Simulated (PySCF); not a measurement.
C$_{2}$H$_{10}$BN, charge +1, doublet, at a GFN2-xTB geometry (a state made from the parent by changing its charge; the spin is typed, not shown lowest); PySCF with MP2/STO-3G.

Starting point, a job that works:

Input for PySCF:
```python
from pyscf import gto, scf, mp

mol = gto.M(
    atom='''
B     1.27329381    0.22289074    0.81564376
H     1.85310772   -0.71809117    1.21289129
H     1.95873847    0.84540430    0.03884149
H     1.21768215    1.24384382    1.45714512
C    -0.02546032   -1.08672948   -0.87067591
N    -0.14078104   -0.15794898    0.27480478
C    -0.99920290    0.98803570   -0.08092066
H    -1.01248517   -1.40664584   -1.20433416
H     0.47539014   -0.58970878   -1.69931072
H     0.55094220   -1.96584426   -0.59151876
H    -0.61907518   -0.67330121    1.01956030
H    -1.97457455    0.64664234   -0.42664603
H    -0.53486279    1.56473490   -0.87874997
H    -1.14788538    1.63631765    0.77984863
''',
    basis='sto-3g',
    charge=1,
    spin=1,
    verbose=4,
)

mf = scf.UHF(mol)
mf.kernel()

pt = mp.MP2(mf)
pt.kernel()
print('E(MP2) = %.10f' % pt.e_tot)
```

It converges to -158.67737 Eh.

Edit:
```diff
-H     0.55094220   -1.96584426   -0.59151876
```

### Question
Predict the outcome of the edited job.

### Answer
The line of atom 10 (H) was lost. The program stops before any SCF cycle: `RuntimeError: Electron number 32 and spin 1 are not consistent`.

Edit:
```diff
     charge=1,
-    spin=1,
+    spin=3,
 )
```

### Question
What happens when this is run?

### Answer
The spin was typed as 3, another state of the same parity. The run ends without an error, but with the wrong result: -158.08843 Eh against -158.67737 Eh for the correct input (369.6 kcal/mol). Signs: electrons (alpha, beta) 18, 15 in place of 17, 16; <S^2> 3.77 in place of 0.76; MP2 correlation energy -0.2080 Eh in place of -0.2011 Eh.

Edit:
```diff
-C    -0.99920290    0.98803570   -0.08092066
+C    -0.99920290    0.98803570
```

### Question
Predict the outcome of the edited job.

### Answer
The z coordinate of atom 7 was lost. The program stops before any SCF cycle: `ValueError: Coordinates error in C    -0.99920290    0.98803570`.

Edit:
```diff
-pt = mp.MP2(mf)
+pt = mp.MP2(mf, frozen=8)
 pt.kernel()
```

### Question
What does the program do after this edit?

### Answer
The number of core electrons was typed, but frozen counts orbitals, so valence orbitals are frozen along with the core (the correct input freezes none). The run ends without an error, but with the wrong result: -158.58653 Eh against -158.67737 Eh for the correct input (57.00 kcal/mol). Signs: MP2 correlation energy -0.1102 Eh in place of -0.2011 Eh.

Edit:
```diff
-mf = scf.UHF(mol)
+mf = scf.RHF(mol)
 mf.kernel()
```

### Question
Predict the outcome of the edited job.

### Answer
A restricted method was typed for an open shell. The run ends without an error, but with the result of another method (restricted open-shell): -158.67477 Eh against -158.67737 Eh for the correct input (1.63 kcal/mol). Signs: <S^2> 0.75 in place of 0.76; MP2 correlation energy -0.2020 Eh in place of -0.2011 Eh.
